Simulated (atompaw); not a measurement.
# antimony: variants of one PAW (atompaw) potential

Base potential:

antimony (Sb), PAW, made with atompaw 4.2.0.5 (LDA (PW92), scalar-relativistic). Core [Kr] 4d10, reference 5s2 5p3. Waves: 5s (bound): rc 1.90 bohr; 5s channel at 0.15 Ry: rc 1.90 bohr; 5p (bound): rc 1.90 bohr; 5p channel at 0.85 Ry: rc 1.90 bohr. Local part: troulliermartins scheme with l = 2 at -0.5 Ry, radius 1.70 bohr. Core correction: smooth core density matched at 1.45 bohr. Augmentation charge: besselshape compensation charge, radius 1.55 bohr; PAW radius 1.90 bohr; waves and projectors: custom rrkj gramschmidtortho.

All-electron outer shells of the reference configuration (LDA (PW92), scalar-relativistic, ld1.x):

```json
{"shell": "4p", "level (eV)": "-101.61", "outermost node (bohr)": "0.39", "outermost maximum (bohr)": "0.76"}
{"shell": "4d", "level (eV)": "-33.56", "outermost node (bohr)": "0.38", "outermost maximum (bohr)": "0.84"}
{"shell": "5s", "level (eV)": "-13.09", "outermost node (bohr)": "0.95", "outermost maximum (bohr)": "1.88"}
{"shell": "5p", "level (eV)": "-4.99", "outermost node (bohr)": "1.04", "outermost maximum (bohr)": "2.32"}
```

Cutoffs, loose and tight: the cutoffs (Ry, on a coarse ladder) from which the occupation-weighted sum of valence levels, in a spherical-Bessel basis at the reference potential, stays within 10 and 1 mRy of its value at 400 Ry. They see the waves, projectors and local potential, not the compensation charge or the core. A dash means not determined.

A true bound ghost makes a file unfit for plane-wave use even where its test errors are small: the radial tests pick states by their node count and pass the ghost by.

```csv
change,outcome,"cutoff, loose","cutoff, tight",bound ghosts
base,generated,12 Ry,25 Ry,"s, p, d"
wave 5s channel at 0.15 Ry: rc 1.90 bohr becomes 5s channel at 0.15 Ry: rc 1.54 bohr,failed: atompaw: The overlap operator has at least one negative eigenvalue!,–,–,–
"augmentation besselshape compensation charge, radius 1.55 bohr; PAW radius 1.90 bohr; waves and projectors: custom polynom2 7 10 vanderbiltortho",failed: atompaw: The overlap operator has at least one negative eigenvalue!,–,–,–
core correction smooth core density matched at 0.78 bohr,generated,12 Ry,25 Ry,"s, p, d"
wave 5p (bound): rc 1.90 bohr becomes 5p (bound): rc 1.88 bohr,generated,12 Ry,25 Ry,"s, p, d"
reference 5s2 5p1,failed: atompaw: The overlap operator has at least one negative eigenvalue!,–,–,–
"local potential troulliermartins scheme with l = 2 at -0.5 Ry, radius 1.16 bohr",generated,12 Ry,25 Ry,"s, p, d"
"augmentation besselshape compensation charge, radius 1.52 bohr; PAW radius 1.90 bohr; waves and projectors: custom rrkj gramschmidtortho",generated,12 Ry,25 Ry,"s, p, d"
```

(1) What comes out with this change to the base: functional PBE?

Answers

(1) outcome: generated; cutoff, loose: 12 Ry; cutoff, tight: 21 Ry; bound ghosts: s, p, d.

Time and hardware: 9 timed runs behind this (3 unconverged or failed) lasted 1.6 to 5 s of wall time each (median 3.6 s), on one thread (processor not recorded).
